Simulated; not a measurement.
Reactions of ClGeH₃O₂ (`[OH][GeH]([OH])[Cl]`).

Program: an electronic-structure code. Geometries: PBE0-D4/def2-TZVP. ΔE: electronic, gas phase. CCSD(T)/CBS is the MP2 limit (def2-TZVPP, def2-QZVPP) plus CCSD(T) − MP2 in def2-TZVPP, frozen cores. This one scheme is used for every species, atoms too. Functionals use def2-TZVPP. Open shells (•) are unrestricted, without spin–orbit coupling. Bonds to As, Ge are less sure, by a few kJ/mol each and by 10 to 20 or more in all where they break to atoms, as the def2 sets lack core-valence functions. Scalar relativity is left out up to krypton. One conformer a species, not always the lowest.

| reaction | CCSD(T)/CBS(def2) (kcal/mol) |
| --- | --- |
| `[OH][GeH]([OH])[Cl]` + `ClCC1=CN1` → `[OH][GeH]([Cl])[CH2]Cl` + `OC1=CN1` | 23.9 |
| `[OH][GeH]([OH])[Cl]` + `C[BH][AlH][F]` → `[CH3][GeH]([OH])[Cl]` + `O[BH][AlH][F]` | -21.6 |
| `[OH][GeH]([OH])[Cl]` + `[F][GeH2][Cl]` → `[OH][Ge]([OH])([F])[Cl]` + `[Cl][GeH3]` | ? |
| `[OH][GeH]([OH])[Cl]` + `CC(=O)C(C)C(C)=O` → `[CH3][Ge]([OH])([OH])[Cl]` + `CC(=O)CC(C)=O` | -11.5 |
| `[OH][GeH]([OH])[Cl]` + `[CH3][Al]([OH])[O][SiH3]` → `[OH][Ge]([OH])([SiH3])[Cl]` + `[CH3][Al]([OH])[OH]` | 21.4 |
| `[OH][GeH]([OH])[Cl]` + `CN[AsH]O` → `C[NH][GeH]([OH])[Cl]` + `O[AsH]O` | ? |
| `[OH][GeH]([OH])[Cl]` + `CBOC` → `C[O][GeH]([OH])[OH]` + `CBCl` | 20.3 |
| `[OH][GeH]([OH])[Cl]` + `[OH]`• → `[OH][Ge]([OH])[Cl]`• + H₂O | -35.5 |
| `[OH][GeH]([OH])[Cl]` + H• → `[OH][Ge]([OH])[Cl]`• + H₂ | -19.0 |
| `[OH][GeH]([OH])[Cl]` + `C[O][Al]([F])[O][SiH3]` → `[OH][GeH]([OH])[O][SiH3]` + `C[O][Al]([F])[Cl]` | ? |

(1) Fill in the missing values. (Estimate.)

Largest T1 diagnostic: 0.015, for `CC(=O)CC(C)=O`.

Results:

(1) Computed: `[OH][GeH]([OH])[Cl]` + `[F][GeH2][Cl]` → `[OH][Ge]([OH])([F])[Cl]` + `[Cl][GeH3]`: -0.5 kcal/mol; `[OH][GeH]([OH])[Cl]` + `CN[AsH]O` → `C[NH][GeH]([OH])[Cl]` + `O[AsH]O`: +5.1 kcal/mol; `[OH][GeH]([OH])[Cl]` + `C[O][Al]([F])[O][SiH3]` → `[OH][GeH]([OH])[O][SiH3]` + `C[O][Al]([F])[Cl]`: +3.7 kcal/mol.

Wall-clock times of runs on species here (2 to 15 atoms): CCSD(T)/def2-QZVPP single point (4 runs), 0.15 to 8 s each on 2 threads, plus one NVIDIA H100 GPU for one of the runs; PBE0-D4/def2-TZVP vibrational analysis (21 runs), 0.15 s to 4 min each on 2 to 8 threads. They ran on various AMD EPYC, Arm Neoverse and Intel Xeon processors (where recorded). Some hosts and some GPUs were shared, so the times are rough. The program was a development build.
